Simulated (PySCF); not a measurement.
A PySCF script (with the pyscf-properties extension) for the NMR shieldings of SMILES O=CO/C=C1\[CH2][GeH2][CH2]S1, C$_{5}$H$_{8}$GeO$_{2}$S, on a GFN2-xTB geometry:

```python
import basis_set_exchange as bse
import numpy as np
from pyscf import gto, dft
from pyscf.prop import nmr

atoms = """
O     3.914503   -1.717623    0.460751
C     3.612080   -0.618613    0.100518
O     2.388870   -0.123563   -0.028244
C     1.310130   -0.942287    0.269615
C     0.066335   -0.469344    0.188763
C    -0.257021    0.936428   -0.195306
Ge   -1.965780    1.376911    0.688577
C    -2.697213   -0.449093    0.497835
S    -1.258767   -1.572545    0.565101
H     4.330815    0.167431   -0.186824
H     1.553907   -1.955401    0.553888
H    -0.398974    0.994617   -1.279180
H     0.582697    1.581611    0.057679
H    -1.824230    1.754340    2.133459
H    -2.793296    2.407672   -0.025260
H    -3.367930   -0.761768    1.294351
H    -3.203124   -0.596746   -0.456169
"""
names = dict.fromkeys(["O", "C", "Ge", "S", "H"], "pcSseg-1")
basis = {el: gto.basis.parse(bse.get_basis(n, elements=[el], fmt="nwchem")) for el, n in names.items()}
mol = gto.M(atom=atoms, basis=basis, charge=0, verbose=0)
mf = dft.RKS(mol, xc="PBE0")
mf.grids.level = 2
mf.grids.alignment = dft.numint.BLKSIZE   # the property module wants whole blocks of grid points
mf.conv_tol = 1e-9
mf.kernel()

calc = nmr.RKS(mf)   # GIAO
C = mf.mo_coeff
Co = C[:, mf.mo_occ > 0]
resp = mf.gen_response(singlet=True, hermi=2)
def vind(x):   # induced exchange potential for any number of trial vectors
    d = np.einsum("pi,xij,qj->xpq", C, 2 * x.reshape(-1, C.shape[1], Co.shape[1]), Co, optimize=True)
    return np.einsum("xpq,pi,qj->xij", resp(d - d.transpose(0, 2, 1)), C, Co, optimize=True).ravel()
mo1, _ = nmr.rhf.solve_mo1(calc, with_cphf=vind)
sigma = calc.kernel(mo1)
for i, s in enumerate(sigma):   # ppm
    print("%2d %-2s %9.2f" % (i, mol.atom_pure_symbol(i), np.trace(s) / 3))
```

Q: Give the expected output.

A: 
```
 0 O    -102.26
 1 C      26.95
 2 O      78.56
 3 C      56.93
 4 C      48.07
 5 C     169.82
 6 Ge   1424.89
 7 C     169.75
 8 S     457.29
 9 H      23.70
10 H      23.86
11 H      29.76
12 H      28.88
13 H      27.55
14 H      27.13
15 H      29.38
16 H      29.12
```

These numbers come from an equivalent density-fitted implementation of the same equations, which agrees with the script to about 0.01 ppm for H and up to a few tenths of a ppm for heavy atoms, so last digits may differ.

Relativistic effects, spin–orbit coupling among them, are left out; they matter for Ge and for the light atoms bonded to it.

Size and cost of the density-fitted run: 224 basis functions, 94 s wall time on 1 thread of an Arm Neoverse N1, shared host; peak memory 0.94 GiB.
